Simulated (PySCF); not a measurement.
# Radial density of Po²⁺ (polonium, charge +2)

UHF, [Xe] 4f14 5d10 6s1 6p3, high-spin 5S determinant (an excited configuration). Computed with PySCF 2.14 in x2c-QZVPPall, with the spin-free X2C one-electron Hamiltonian (Gaussian nucleus).

| r (bohr) | 4πr²ρ (e/bohr) | 4πr²(ρα − ρβ) |
| --- | --- | --- |
| 0.0172 | 105.4 | 0.0215 |
| 0.0289 | 122.6 | 0.0518 |
| 0.0486 | 160.5 | 0.0311 |
| 0.0817 | 125.1 | -0.0130 |
| 0.137 | 150.9 | 0.0925 |
| 0.231 | 86.75 | 0.0561 |
| 0.389 | 96.44 | 0.0239 |
| 0.654 | 32.67 | 0.4815 |
| 1.10 | 18.70 | -0.1153 |
| 1.85 | 4.502 | 2.3012 |
| 3.11 | 1.019 | 0.9895 |
| 5.24 | 0.02549 | 0.0255 |

Densities and radii are taken from the X2C orbitals without a picture-change correction, which distorts them close to the nucleus.

Spin-orbit coupling, which splits the p, d and f shells strongly at this Z, is absent. Spin-orbit coupling is strong in this species (close to jj coupling), so the high-spin LS determinant is a model state, not a physical level.

Where is the radial spin density 4πr²(ρα − ρβ) most negative, and why is it negative at all?

Around r = 1.10 bohr, down to -0.1153 e/bohr: exchange with the open shell polarises the paired shells in an unrestricted calculation.
